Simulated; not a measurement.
Effect of the nuclear size on the californium ion Cf+, [Rn] 5f10 7s1. Method: Dirac Kohn-Sham, relativistic LDA (MacDonald-Vosko exchange, VWN5 correlation), spin-unpolarised, spherical densities, finite nucleus; open shells fill j = l - 1/2 first; Fermi nuclear charge, rms radius 5.84 fm; computed with a radial shooting solver on a logarithmic mesh with Libxc functionals. The rms radius is varied about that value; shifts are against it.

rms radius (fm),total energy shift (eV),density at nucleus (e/bohr^3),1s1/2 shift (meV),2s1/2 shift (meV),5p1/2 shift (meV),6s1/2 shift (meV),6p1/2 shift (meV),7s1/2 shift (meV),7p1/2 (empty) shift (meV)
5.0079,-172,1.116e+07,-64800,-11700,-16.2,-39.9,-1.31,-3.58,0.583
5.3702,-98.5,1.066e+07,-37100,-6680,-9.32,-22.9,-0.753,-2.05,0.334
5.8435,0,1.008e+07,0.000,0.000,0.000,0.000,0.000,0.000,0.000
6.0363,40.9,9.867e+06,15400,2770,3.89,9.49,0.315,0.853,-0.138
6.7785,203,9.141e+06,76400,13700,19.3,47.0,1.57,4.22,-0.684

Slopes of the eigenvalues against <r^2> in GHz/fm^2, as finite differences over the two radii next to the reference (eigenvalue slopes, not the field-shift constants of lines): 1s1/2 1670000, 2s1/2 301000, 5p1/2 420, 6s1/2 1030, 6p1/2 34.0, 7s1/2 92.5, 7p1/2 (empty) -15.0.

Time and hardware: 5 timed runs behind this took 0.22 s of wall time each, on one thread (processor not recorded).
